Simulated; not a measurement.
A structure relaxed at PBE-D4/def2-SVP, charge 0, quartet:

```csv
atom,x (Å),y (Å),z (Å)
Mn1,-0.1285,-0.2632,0.4073
O2,-0.6845,-1.1494,1.9071
H3,-1.6604,-1.2166,1.8921
O4,0.4481,0.6115,-1.1109
H5,0.5868,1.5562,-0.9012
O6,0.7258,-1.8467,-0.2799
C7,1.9900,-2.0014,-0.3921
C8,2.4089,-3.1934,-1.2178
C9,2.9637,-1.1750,0.2114
C10,2.6468,-0.1111,1.0788
C11,3.7403,0.6295,1.8103
O12,1.4595,0.2953,1.3428
H13,3.5018,-3.3556,-1.2053
H14,1.8919,-4.1003,-0.8457
H15,2.0732,-3.0389,-2.2641
H16,4.0214,-1.4288,0.0660
H17,4.7483,0.2553,1.5555
H18,3.5778,0.5348,2.9033
H19,3.6751,1.7104,1.5711
O20,-0.9817,1.3921,0.9865
C21,-1.9718,1.9536,0.3957
C22,-2.2903,3.3474,0.8811
C23,-2.7581,1.3518,-0.6096
C24,-2.6296,-0.0043,-0.9809
C25,-3.5788,-0.6149,-1.9813
O26,-1.7536,-0.8104,-0.5070
H27,-3.1508,3.7953,0.3521
H28,-2.5027,3.3159,1.9693
H29,-1.3987,3.9948,0.7528
H30,-3.5750,1.9367,-1.0514
H31,-4.4366,0.0429,-2.2139
H32,-3.9411,-1.5925,-1.6049
H33,-3.0170,-0.8212,-2.9174
```

**Question.** Give its formula, name or SMILES.

**Answer.** trans-Mn(OH)2(acac)2 (C₁₀H₁₆MnO₆).

**Question.** Summarise the bond lengths by kind (pairs closer than 1.2 times the sum of covalent radii, bridged metal pairs left out).

**Answer.** 8 × C–C 1.41 to 1.51 Å; 6 × Mn–O 1.83 to 1.95 Å; 4 × C–O 1.28 Å; 14 × C–H 1.10 to 1.11 Å; 2 × H–O 0.98 Å. The metal has 6 neighbours: O 1.83 Å, O 1.84 Å, O 1.93 Å, O 1.93 Å, O 1.95 Å, O 1.94 Å.

Run time: the PBE-D4/def2-SVP relaxation behind this (33 atoms in its input) took 2.4 min of wall time on 8 threads of Intel Xeon 6975P-C. Launch command: `dft run in.yaml --threads 8 --pin off --events-out ev --progress --plain --max-ram 19148MiB`. The host was shared with other jobs. The program was a development build.
